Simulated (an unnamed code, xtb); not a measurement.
# Two isomers of C4H6Se2

Structure I is `C#CC[Se][Se]C`, a singlet and structure II is `C=C[Se][Se]C=C`, a singlet. Both are isolated molecules in the gas phase, relaxed with PBE0-D3(BJ)/def2-SVP; the shapes shown needn't be the lowest conformers.

I (Å):

```yaml
atoms:
  - { symbol: C, position_ang: [-0.6817, -0.7490, 1.6939] }
  - { symbol: C, position_ang: [-1.4508, -0.5049, 0.7900] }
  - { symbol: C, position_ang: [-2.3649, -0.2156, -0.2920] }
  - { symbol: C, position_ang: [0.9806, 2.0534, -0.5213] }
  - { symbol: Se, position_ang: [-2.2486, 1.6360, -0.9785] }
  - { symbol: Se, position_ang: [-0.1800, 1.5633, -2.0100] }
  - { symbol: H, position_ang: [-0.0068, -0.9683, 2.5002] }
  - { symbol: H, position_ang: [-3.4125, -0.3208, 0.0352] }
  - { symbol: H, position_ang: [-2.2043, -0.8902, -1.1453] }
  - { symbol: H, position_ang: [2.0022, 2.0814, -0.9288] }
  - { symbol: H, position_ang: [0.9128, 1.2985, 0.2703] }
  - { symbol: H, position_ang: [0.7069, 3.0450, -0.1405] }
```

II (Å):

```yaml
atoms:
  - { symbol: C, position_ang: [1.6948, -0.0415, 2.2414] }
  - { symbol: C, position_ang: [0.7274, -0.5248, 1.4612] }
  - { symbol: C, position_ang: [-1.3487, 1.9250, -0.4974] }
  - { symbol: C, position_ang: [-2.3512, 2.5356, 0.1353] }
  - { symbol: Se, position_ang: [0.8271, -0.4716, -0.4372] }
  - { symbol: Se, position_ang: [-1.3879, 0.0706, -0.9174] }
  - { symbol: H, position_ang: [1.6430, -0.1633, 3.3276] }
  - { symbol: H, position_ang: [2.5675, 0.4770, 1.8335] }
  - { symbol: H, position_ang: [-0.1571, -1.0281, 1.8649] }
  - { symbol: H, position_ang: [-0.4672, 2.4641, -0.8594] }
  - { symbol: H, position_ang: [-3.2211, 1.9893, 0.5118] }
  - { symbol: H, position_ang: [-2.3319, 3.6191, 0.2869] }
```

Question: Which of the two would you expect CCSD(T)/def2-SVP + ΔMP2/def2-TZVPP electronic energies to favour?

Answer: Structure II; the calculation gives E(II) − E(I) = −9.4 kcal/mol.

How the difference moves with the method:

```json
{"level": "PBE0-D3(BJ)/def2-SVP", "geometry": "PBE0-D3(BJ)/def2-SVP", "E(II) − E(I) (kcal/mol)": "−10.5", "departure from the last row (kcal/mol)": "−1.1", "job, with rough time for the two": "optimisation, 71 s"}
{"level": "HF/def2-SVP", "geometry": "PBE0-D3(BJ)/def2-SVP", "E(II) − E(I) (kcal/mol)": "−9.2", "departure from the last row (kcal/mol)": "+0.1", "job, with rough time for the two": "part of the CCSD(T) run"}
{"level": "MP2/def2-SVP", "geometry": "PBE0-D3(BJ)/def2-SVP", "E(II) − E(I) (kcal/mol)": "−5.9", "departure from the last row (kcal/mol)": "+3.5", "job, with rough time for the two": "part of the CCSD(T) run"}
{"level": "CCSD(T)/def2-SVP", "geometry": "PBE0-D3(BJ)/def2-SVP", "E(II) − E(I) (kcal/mol)": "−9.6", "departure from the last row (kcal/mol)": "−0.2", "job, with rough time for the two": "single point"}
{"level": "CCSD(T)/def2-SVP + ΔMP2/def2-TZVPP", "geometry": "PBE0-D3(BJ)/def2-SVP", "E(II) − E(I) (kcal/mol)": "−9.4", "departure from the last row (kcal/mol)": "", "job, with rough time for the two": "single point, 1.8 min"}
```

As drawn, II has 2 C=C in place of 1 C≡C, 1 C–C.

None of the levels shown reverses the order. The largest departure from CCSD(T)/def2-SVP + ΔMP2/def2-TZVPP is that of MP2/def2-SVP, 3.5 kcal/mol. Levels run at GFN2-xTB geometries aren't shown. The last row adds to CCSD(T) the change of the MP2 difference between the two basis sets, here +0.2 kcal/mol.

With thermal terms from frequencies at re-optimised GFN2-xTB minima (ideal gas, soft modes damped towards free rotors, one conformer each, 298.15 K, 1 atm): the zero-point term adds +0.2 kcal/mol; ΔH is −9.4 and ΔG −8.8 kcal/mol.

The correlated steps freeze 22 core orbitals; the filled d shell of Se is correlated, in a basis made for valence electrons. Codes used: unnamed code, xtb 6.7.1; the last row on 4 threads of Arm Neoverse V2 on a shared host.

Wall-clock times with 12 atoms in the input: unnamed code (10 runs), 0.28 to 50 s each. They ran on 4 threads of Arm Neoverse V2. The times give a sense of scale. The machines were shared, and the unnamed code was a development build.
